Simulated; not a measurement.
Species: HfH (charge 0, quartet). SMILES: [HfH]

Atoms: Hf1, H2. Bonds: Hf1-H2.

Optimised bond lengths (Å) and angles (degrees) at several levels: r2SCAN/def2-TZVP with the program; PBE0/def2-TZVP with the program; wB97X-V/def2-TZVP with the program.

```csv
coordinate,r2SCAN/def2-TZVP,PBE0/def2-TZVP,wB97X-V/def2-TZVP
Hf1-H2,1.861,[?],1.880
```

### Question
Complete the blanks.

### Answer

- Hf1-H2, PBE0/def2-TZVP: 1.864
